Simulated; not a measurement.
fac-CrCl3(py)3 (C15H15Cl3CrN3), relaxed as a quartet with UKS PBE-D4/def2-SVP, starting from the GFN2-xTB geometry. Force threshold 0.03 eV/Å.

Single mean-field runs in def2-SVP are fitted with def2-universal-jkfit. Another isomer (quartet) lies 0.58 eV lower at PBE0-D4/def2-TZVP; other spin states weren't run for this one.

Start:

```xyz
37

C    -0.881   -1.154    0.999
C    -1.503   -1.956    1.934
C    -2.304   -3.004    1.500
C    -2.433   -3.192    0.132
C    -1.775   -2.342   -0.736
C    -0.064    2.694   -0.591
C    -0.469    3.808    0.119
C    -1.667    3.768    0.816
C    -2.418    2.605    0.729
C    -1.934    1.538   -0.002
C     2.016   -1.412   -0.045
C     3.208   -1.605    0.627
C     4.146   -0.584    0.654
C     3.845    0.579   -0.038
C     2.629    0.682   -0.687
Cl    0.861    1.225   -3.204
Cl    0.562   -1.978   -2.770
Cl   -2.104    0.011   -2.743
Cr   -0.121   -0.127   -1.719
N    -1.005   -1.326   -0.326
N    -0.755    1.551   -0.637
N     1.698   -0.276   -0.677
H    -0.252   -0.333    1.320
H    -1.361   -1.761    2.985
H    -2.806   -3.649    2.204
H    -3.039   -3.990   -0.266
H    -1.862   -2.470   -1.804
H     0.832    2.731   -1.190
H     0.144    4.695    0.111
H    -2.012    4.616    1.385
H    -3.377    2.525    1.216
H    -2.529    0.642   -0.106
H     1.296   -2.215   -0.101
H     3.397   -2.548    1.113
H     5.084   -0.698    1.174
H     4.545    1.397   -0.089
H     2.409    1.552   -1.286
```

```
step  energy (eV)  largest force component (eV/Å)  SCF passes
   1  -86189.1724                           0.787          28
   2  -86189.5185                           0.433          27
   3  -86189.5581                           0.209          26
   4  -86189.5709                           0.098          25
   5  -86189.5736                           0.040          26
   6  -86189.5750                           0.022          24
   7  -86189.5760                           0.053          23
   8  -86189.5763                           0.035          24
   9  -86189.5764                           0.007          19
```

Force components are those of the run's own axes.

End:

```xyz
37

C    -0.832   -1.095    1.029
C    -1.429   -1.895    2.010
C    -2.236   -2.967    1.601
C    -2.410   -3.193    0.228
C    -1.779   -2.347   -0.691
C    -0.074    2.741   -0.505
C    -0.537    3.854    0.207
C    -1.810    3.805    0.790
C    -2.578    2.645    0.618
C    -2.040    1.576   -0.107
C     2.056   -1.503   -0.144
C     3.251   -1.739    0.543
C     4.196   -0.708    0.641
C     3.911    0.515    0.021
C     2.690    0.669   -0.648
Cl    0.937    1.365   -3.207
Cl    0.519   -2.014   -2.867
Cl   -2.149   -0.017   -2.822
Cr   -0.106   -0.093   -1.799
N    -1.002   -1.314   -0.291
N    -0.798    1.611   -0.643
N     1.763   -0.309   -0.708
H    -0.191   -0.243    1.304
H    -1.260   -1.674    3.073
H    -2.722   -3.618    2.344
H    -3.032   -4.021   -0.141
H    -1.872   -2.467   -1.781
H     0.881    2.759   -1.047
H     0.096    4.750    0.282
H    -2.206    4.665    1.352
H    -3.595    2.564    1.026
H    -2.627    0.672   -0.323
H     1.318   -2.301   -0.302
H     3.437   -2.731    0.979
H     5.147   -0.863    1.173
H     4.630    1.347    0.033
H     2.455    1.575   -1.228
```

By distances, no bond broke or formed. The bond that changes most is Cr19–N20, from 2.04 to 2.14 Å (atoms count from 1).

The force fell under the threshold at step 6, but the optimiser went on. No frequencies were taken in this run, so the end may be a saddle point.

Hardware: 4 threads of AMD EPYC 7R13 on a shared host and a share (37 GiB) of an NVIDIA H100 80GB HBM3. Wall time 28 s, peak host memory 0.95 GiB.
